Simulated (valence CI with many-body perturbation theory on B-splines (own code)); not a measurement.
## Ladder of approximations for Mt LXXVIII

Computed by relativistic CI+MBPT: four valence electrons over a frozen Dirac-Fock core [Ar] 3d10, radial functions for each j: 11 s, 11 p, 9 d, 7 f, 5 g, 2 h, 1 i, with the one-electron correlation potential Σ1, the two-electron term Σ2, the three-electron term Σ3, Breit, model QED; selected CI, second order for the rest (own B-spline code, finite nucleus).

The last digits are not significant, and no measured levels were compared; by estimate large intervals hold to a few tenths of a per cent, small ones and those within an open d or f shell to about a per cent.

Each rung adds one term. CI alone is the Dirac-Coulomb CI over the frozen core; QED comes last and gives the full result, which names the levels. Energies are above (4s^2 4p1/2^2) J=0 on the same rung, in Ry.

Levels are named by their leading jj configuration (3d3/2^4 stands for four electrons in 3d with j = 3/2), which in mixed levels can hold well under half, so a name can repeat and another be missing.

| Level | CI alone |
| --- | --- |
| (4s^2 4p1/2 4p3/2) J=1 | 59.70 |
| (4s^2 4p1/2 4p3/2) J=2 | 60.22 |
| (4s 4p1/2^2 4p3/2) J=2 | 74.56 |
| (4s 4p1/2^2 4p3/2) J=1 | 76.34 |
| (4s^2 4p1/2 4d3/2) J=2 | 80.71 |
| (4s^2 4p1/2 4d3/2) J=1 | 83.31 |
| (4s^2 4p1/2 4d5/2) J=2 | 93.12 |
| (4s^2 4p1/2 4d5/2) J=3 | 93.31 |
| (4s 4p1/2^2 4d3/2) J=1 | 95.70 |
| (4s 4p1/2^2 4d3/2) J=2 | 96.26 |
| (4s 4p1/2^2 4d5/2) J=3 | 107.81 |
| (4s 4p1/2^2 4d5/2) J=2 | 108.83 |
| (4s^2 4p1/2 4f5/2) J=3 | 115.13 |
| (4s^2 4p1/2 4f5/2) J=2 | 115.94 |
| (4s^2 4p1/2 4f7/2) J=3 | 119.24 |
| (4s^2 4p1/2 4f7/2) J=4 | 119.31 |

**Question.** What do these energies become with core correlation, Breit and QED?

**Answer.** (4s^2 4p1/2 4p3/2) J=1 59.16 (-0.539); (4s^2 4p1/2 4p3/2) J=2 59.65 (-0.561); (4s 4p1/2^2 4p3/2) J=2 73.99 (-0.570); (4s 4p1/2^2 4p3/2) J=1 75.72 (-0.620); (4s^2 4p1/2 4d3/2) J=2 79.95 (-0.761); (4s^2 4p1/2 4d3/2) J=1 82.46 (-0.852); (4s^2 4p1/2 4d5/2) J=2 92.20 (-0.927); (4s^2 4p1/2 4d5/2) J=3 92.37 (-0.940); (4s 4p1/2^2 4d3/2) J=1 94.94 (-0.760); (4s 4p1/2^2 4d3/2) J=2 95.48 (-0.782); (4s 4p1/2^2 4d5/2) J=3 106.86 (-0.951); (4s 4p1/2^2 4d5/2) J=2 107.88 (-0.952); (4s^2 4p1/2 4f5/2) J=3 114.06 (-1.067); (4s^2 4p1/2 4f5/2) J=2 114.90 (-1.049); (4s^2 4p1/2 4f7/2) J=3 118.11 (-1.133); (4s^2 4p1/2 4f7/2) J=4 118.16 (-1.153).

**Question.** How does the ionisation energy move along the ladder, and which term matters most?

**Answer.** CI alone 7051.2, + Σ1 7053.8, + Σ2 7054.8, + Σ3 7054.6, + Breit 7039.1, + QED 7037.7 eV. The largest step is Breit, -15.5 eV. NIST lists 7030 ± 120 eV (theoretical).

The run behind this took 3.5 min of wall time on one thread of Arm Neoverse V1. The host was shared with other jobs, which can slow a run.
